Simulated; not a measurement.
`BO[SiH2][GeH3]` and `CO[SiH2][GeH3]` differ in one atom or group.

PBE0-D4/def2-TZVP geometries, multiplicity 1. Each molecule was computed in one conformer, which needn't be the lowest.

Scalar relativity is left out up to krypton.

```
                                          property  `BO[SiH2][GeH3]`
               HOMO energy (B3LYP/def2-TZVPP) / eV             -7.86
                 HOMO energy (PBE/def2-TZVPP) / eV             -6.81
              HOMO–LUMO gap (PBE0/def2-TZVPP) / eV              7.35
size of the dipole moment (ωB97M-V/def2-TZVPP) / D              0.79
                HOMO energy (PBE0/def2-TZVPP) / eV             -8.06
               HOMO–LUMO gap (PBE/def2-TZVPP) / eV              5.08
```

Question: What does the change do to each property? (Estimate.)

Answer: Computed: 
| property | `CO[SiH2][GeH3]` | shift |
| --- | --- | --- |
| HOMO energy (B3LYP/def2-TZVPP) / eV | -7.42 | 0.44 |
| HOMO energy (PBE/def2-TZVPP) / eV | -6.36 | 0.45 |
| HOMO–LUMO gap (PBE0/def2-TZVPP) / eV | 7.46 | 0.11 |
| size of the dipole moment (ωB97M-V/def2-TZVPP) / D | 1.06 | 0.27 |
| HOMO energy (PBE0/def2-TZVPP) / eV | -7.62 | 0.44 |
| HOMO–LUMO gap (PBE/def2-TZVPP) / eV | 5.35 | 0.27 |

With PBE0 the HOMO rises by 0.44 eV and the LUMO rises by 0.54 eV, so the gap widens by about 0.10 eV. PBE moves the HOMO by 0.45 eV and ωB97M-V by 0.44 eV. Dipoles are sizes alone; their direction can turn.

B3LYP here is the variant with VWN-RPA as its local correlation; programs differ in this.

Positive LUMOs are unbound, so they and the gaps depend on the basis.

Wall times of runs on species here (11 to 12 atoms): PBE0-D4/def2-TZVPP single point (2 runs), 3.5 to 3.7 s each; B97M-V/def2-TZVPP single point, 11 s; wB97M-V/def2-TZVPP single point (2 runs), 14 s each; PBE0-D4/def2-TZVP relaxation (2 runs), 39 to 44 s each; PBE0-D4/def2-TZVP vibrational analysis, 2.8 min. They ran on 4 threads of Arm Neoverse V1. The hosts were shared, and the program was a development build.
